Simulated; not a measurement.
Total energies of Ag(CO)Cl (AgCClO) from the program at CCSD(T)/def2-TZVPP, gas phase (1 Eh = 27.2114 eV = 2625.5 kJ/mol). The reference geometry is relaxed at PBE-D4/def2-TZVP.

```csv
state,geometry,energy (Eh)
charge 0 singlet,reference,-719.73288
charge 1 doublet,reference,-719.36960
free Ag atom (doublet),–,-146.75782
free C atom (triplet),–,-37.78103
free O atom (triplet),–,-74.97674
free Cl atom (doublet),–,-459.66464
```

In the def2 sets Ag takes a core potential; there is no spin–orbit coupling. Correlated methods freeze 7 core orbitals; core or outer-core shells of Ag are correlated, in sets that lack core-valence functions.

Problem. Work out the vertical ionisation energy to the doublet.

Solution. E(charge 1 doublet) − E(charge 0 singlet) = -719.36960 − (-719.73288) = 0.36328 Eh = 9.89 eV.

Problem. What is the binding energy per atom against free atoms?

Solution. Atoms: 1 × (-146.75782) + 1 × (-37.78103) + 1 × (-74.97674) + 1 × (-459.66464) = -719.18023 Eh. Binding: -719.18023 − (-719.73288) = 0.55265 Eh = 15.04 eV, or 3.76 eV for each of 4 atoms (no zero-point energy, no counterpoise term).

At CCSD(T)/def2-TZVPP the test of the restricted singlet for broken spin symmetry was undecided.

Run times: of two timed runs behind this (CCSD(T)/def2-TZVPP single point; inputs of 4 atoms), the shorter needed 45 s of wall time and the longer 5.6 min, on 4 threads of Arm Neoverse V1. Launch command: `dft run in.yaml --threads 4 --pin off --events-out ev --progress --plain --max-ram 3916MiB`. The hosts were shared, and the program was a development build.
